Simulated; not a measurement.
Cl$_{2}$CrO$_{2}$ (SMILES [O]=[Cr](=[O])([Cl])[Cl]), singlet, geometry from GFN2-xTB (such geometries of metal compounds can be far from the true shape).

Here is a job for the program.
Input:
```yaml
crystal:
  periodic: [false, false, false]
  atoms:
    - {symbol: Cr, position_ang: [0.36161990, -0.06306063, 0.11655214]}
    - {symbol: O, position_ang: [1.44045237, -0.59234025, -0.86408389]}
    - {symbol: O, position_ang: [0.79045337, 0.20330658, 1.58311746]}
    - {symbol: Cl, position_ang: [-0.38616068, 1.66825371, -0.64495912]}
    - {symbol: Cl, position_ang: [-1.17419951, -1.39615227, 0.14204619]}
basis:
  gaussian:
    orbitals: 6-31G*
hamiltonian:
  xc: {name: BHLYP}
accuracy: high
```

Question: What does this run give for the total energy, number of basis functions?

Answer: 
The total energy comes out as -2115.0491 Eh and the number of basis functions comes out as 104.
